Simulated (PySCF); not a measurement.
**Si2GeH9N2F**

The system: Si2GeH9N2F, a small molecule; neutral, singlet. The structure, one conformer, was relaxed in the gas phase by PBE0-D3(BJ)/def2-SVP. No frequency run checks that it is a minimum.

SMILES: [F][GeH]([NH][SiH3])[NH][SiH3]

Coordinates in Å:
```
Ge1    -0.897    0.958   -0.454
N2     -0.819   -0.625    0.422
Si3    -1.129   -0.950    2.107
N4      0.610    1.058   -1.454
Si5     2.012    0.039   -1.262
F6     -2.216    0.975   -1.598
H7     -1.176    2.103    0.520
H8     -0.681   -1.428   -0.188
H9     -1.282    0.375    2.777
H10    -2.371   -1.755    2.321
H11     0.007   -1.695    2.732
H12     0.583    1.675   -2.260
H13     1.754   -1.397   -1.604
H14     3.060    0.558   -2.190
H15     2.521    0.077    0.141
```

Shieldings: GIAO PBE0/pcSseg-1. Shifts are against computed references at the same level: H TMS (σ 31.27 ppm), Si TMS (σ 352.0 ppm). Core levels by delta-SCF with SCAN, pcX-2 on the ionised atom and pcseg-1 elsewhere, spin-free X2C (2p3/2 is the spin-free 2p value less a third of a first-order spin-orbit splitting); from the vacuum level, for chosen atoms.

Question: Give the shieldings and core levels atom by atom.

Answer: 
```tsv
atoms	bonded to	σ (ppm)	δ (ppm)	core level (eV)
Ge1	1 F + 2 N + 1 H	1299.2	-	-
N2	1 Ge + 1 Si + 1 H	239.1	-	1s 404.45
Si3	1 N + 3 H	404.4	-52.4	2p3/2 107.26
N4	1 Ge + 1 Si + 1 H	248.0	-	1s 404.33
Si5	1 N + 3 H	407.5	-55.6	2p3/2 107.16
F6	1 Ge	327.9	-	1s 690.92
H7	1 Ge	25.77	5.50	-
H8	1 N	30.76	0.51	-
H9 H10 H11	1 Si	26.50	4.77	-
H12	1 N	31.01	0.26	-
H13 H14 H15	1 Si	26.57	4.70	-
```

Values are those of this one static structure, with the three H of a rotating XH3 group averaged; atoms that internal rotation interchanges would show their mean in an NMR spectrum.

Question: By CAM-B3LYP/def2-SVPD (TDDFT singlets, Tamm-Dancoff triplets, ionisation by delta-SCF), where does absorption start, and what does vertical ionisation take?

Answer: The lowest singlet lies at 6.56 eV (f 0.010), the strongest of the first 6 at 7.65 eV (f 0.068), the lowest triplet at 6.16 eV; vertical ionisation takes 9.83 eV.

Shieldings and excitations lack spin-orbit coupling, which matters at and next to atoms heavier than Zn.

The 3 runs behind this took 5.2 min in all, one thread each of Arm Neoverse V1 on a shared host, launched as `OMP_NUM_THREADS=1 python cluster_run.py task.json out`.
